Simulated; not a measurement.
Q: Species: the mendelevium ion Md+. Configuration: [Rn] 5f13 7s1. All-electron calculation, scalar-relativistic Kohn-Sham, PBE, spin-polarised, spherical densities, finite nucleus; open shells are filled with parallel spins first (spin-orbit coupling, left out, can overturn this in heavy ions); Fermi nuclear charge, rms radius 5.89 fm (estimated from 0.836 A^(1/3) + 0.57 fm); hard spherical wall at 12 bohr. Program: a radial shooting solver on a logarithmic mesh with Libxc functionals. Some entries of the table are withheld. Estimate them.

orbital,occ.,eigenvalue (eV),<1/r> (bohr^-1),<r^2> (bohr^2)
1s up,1,-146216.5,146.7,0.0001988
1s down,1,-146216.5,146.7,0.0001988
2s up,1,-28376.28,34.66,0.002931
2s down,1,-28376.27,34.66,0.002931
2p up,3,-22703.86,27.27,0.002774
2p down,3,-22703.86,27.27,0.002774
3s up,1,-7374.970,12.64,0.01883
3s down,1,-7374.823,12.64,0.01883
3p up,3,-5832.976,10.60,0.02105
3p down,3,-5832.819,10.60,0.02105
3d up,5,-4683.071,9.712,0.01770
3d down,5,-4682.945,9.713,0.01770
4s up,1,-1979.799,5.542,0.08519
4s down,1,-1979.703,5.542,0.08519
4p up,3,-1478.084,4.740,0.1023
4p down,3,-1478.004,4.740,0.1023
4d up,5,-1039.855,4.273,0.1105
4d down,5,-1039.764,4.273,0.1105
4f up,7,-599.5400,3.933,0.1040
4f down,7,-599.3974,3.933,0.1040
5s up,1,-460.6683,2.571,0.3458
5s down,1,-460.2425,2.572,0.3456
5p up,3,-299.3793,2.176,0.4485
5p down,3,-298.8410,2.177,0.4482
5d up,5,-148.7352,1.829,0.6043
5d down,5,-148.1156,1.829,0.6040
6s up,1,-68.8953,1.082,1.690
6s down,1,-68.3341,1.081,1.692
6p up,3,-32.4420,0.8160,2.837
6p down,3,-31.9297,0.8167,2.825
5f up,7,-12.6159,1.246,1.466
5f down,6,-11.9849,1.246,1.464
7s up,1,-10.0049,(1),13.28
7s down,0,-9.1172,(2),12.98
6d up,0,-6.4186,0.4228,11.06
6d down,0,-5.6399,0.4331,10.45
7p up,0,-5.4000,0.2548,(3)
7p down,0,-4.3763,0.2580,(4)
6f up,0,-0.3926,0.1594,51.60

A: 
(1) 7s up <1/r> (bohr^-1): 0.3616
(2) 7s down <1/r> (bohr^-1): 0.3656
(3) 7p up <r^2> (bohr^2): 25.83
(4) 7p down <r^2> (bohr^2): 25.58

Timing: the calculation behind this took 0.24 s on one thread (processor not recorded).
